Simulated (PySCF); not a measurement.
This PySCF input asks for the NMR shieldings of SMILES CO/C(=[CH]/[GeH3])CF, C₄H₉FGeO; the geometry comes from GFN2-xTB.

```python
import basis_set_exchange as bse
import numpy as np
from pyscf import gto, dft
from pyscf.prop import nmr

atoms = """
C    -2.212077    0.810076   -1.072900
O    -1.613656   -0.418924   -0.737961
C    -0.362216   -0.397651   -0.186745
C     0.375741    0.666974    0.106195
Ge    2.163799    0.642359    0.859403
C     0.071789   -1.821185    0.039278
F     1.210636   -1.878908    0.800955
H    -3.176155    0.557715   -1.510632
H    -2.363741    1.433558   -0.186351
H    -1.609911    1.361159   -1.802136
H    -0.031876    1.647297   -0.091336
H     2.629790    2.070292    0.848241
H     3.127603   -0.145664    0.039947
H     2.202313    0.169145    2.270738
H     0.291431   -2.312998   -0.914632
H    -0.711070   -2.374302    0.568019
"""
names = dict.fromkeys(["C", "O", "Ge", "F", "H"], "pcSseg-1")
basis = {el: gto.basis.parse(bse.get_basis(n, elements=[el], fmt="nwchem")) for el, n in names.items()}
mol = gto.M(atom=atoms, basis=basis, charge=0, verbose=0)
mf = dft.RKS(mol, xc="PBE0")
mf.grids.level = 2
mf.grids.alignment = dft.numint.BLKSIZE   # the property module wants whole blocks of grid points
mf.conv_tol = 1e-9
mf.kernel()

calc = nmr.RKS(mf)   # GIAO
C = mf.mo_coeff
Co = C[:, mf.mo_occ > 0]
resp = mf.gen_response(singlet=True, hermi=2)
def vind(x):   # induced exchange potential for any number of trial vectors
    d = np.einsum("pi,xij,qj->xpq", C, 2 * x.reshape(-1, C.shape[1], Co.shape[1]), Co, optimize=True)
    return np.einsum("xpq,pi,qj->xij", resp(d - d.transpose(0, 2, 1)), C, Co, optimize=True).ravel()
mo1, _ = nmr.rhf.solve_mo1(calc, with_cphf=vind)
sigma = calc.kernel(mo1)
for i, s in enumerate(sigma):   # ppm
    w = np.linalg.eigvalsh((s + s.T) / 2)
    print("%2d %-2s iso %8.1f  s11 %8.1f  s22 %8.1f  s33 %8.1f" % (i, mol.atom_pure_symbol(i), w.mean(), *w))
```

**Question.** Give the expected output.

**Answer.** 
```
 0 C  iso    131.3  s11    100.8  s22    114.9  s33    178.2
 1 O  iso    209.3  s11     68.5  s22    258.7  s33    300.7
 2 C  iso     16.0  s11    -96.9  s22     55.3  s33     89.8
 3 C  iso    104.3  s11     23.1  s22    100.7  s33    189.2
 4 Ge iso   1575.9  s11   1525.2  s22   1532.1  s33   1670.3
 5 C  iso    100.0  s11     67.2  s22     79.6  s33    153.1
 6 F  iso    424.6  s11    388.7  s22    400.5  s33    484.7
 7 H  iso     27.6  s11     23.4  s22     25.9  s33     33.4
 8 H  iso     28.1  s11     24.7  s22     25.7  s33     33.8
 9 H  iso     28.1  s11     24.8  s22     25.8  s33     33.7
10 H  iso     27.3  s11     23.0  s22     28.3  s33     30.6
11 H  iso     28.1  s11     21.2  s22     23.1  s33     40.0
12 H  iso     27.7  s11     20.8  s22     23.5  s33     38.8
13 H  iso     27.7  s11     20.7  s22     23.3  s33     39.0
14 H  iso     26.5  s11     22.4  s22     26.6  s33     30.5
15 H  iso     26.6  s11     22.0  s22     27.1  s33     30.7
```

These numbers come from an equivalent density-fitted implementation of the same equations, which agrees with the script to about 0.01 ppm for H and up to a few tenths of a ppm for heavy atoms, so last digits may differ.

Relativistic effects, spin–orbit coupling among them, are left out; they matter for Ge and for the light atoms bonded to it.

Size and cost of the density-fitted run: 188 basis functions, 2.1 min wall time (100 s CPU) on 1 thread of an Intel Xeon, shared host; peak memory 0.98 GiB.
